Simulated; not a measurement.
Results of a calculation; reference values are marked as such.
Q: Code: a radial shooting solver on a logarithmic mesh with Libxc functionals. Model: scalar-relativistic Kohn-Sham, exchange-only LDA, spin-polarised, spherical densities, finite nucleus; open shells are filled with parallel spins first (spin-orbit coupling, left out, can overturn this in heavy ions); Fermi nuclear charge, rms radius of each element as measured or else 0.836 A^(1/3) + 0.57 fm. Response by self-consistent Sternheimer equations with the Hartree and adiabatic exchange-only LDA kernel, the relativistic mass of each level held fixed and spin-orbit coupling left out. For heavy and open-shell atoms this level of theory can miss by tens of per cent. Estimate the static dipole polarisabilities of Hf ([Xe] 4f14 5d2 6s2) and At+ ([Hg] 6p4) and the C6 coefficients of the three pairs.

A: alpha = 106.3 and 25.55 bohr^3; C6 = 1371 (Hf-Hf), 534.1 (Hf-At+), 258.8 (At+-At+) hartree bohr^6.

Of two timed runs behind this, the shorter took 2.2 s of wall time and the longer 2.3 s, on one thread (processor not recorded).
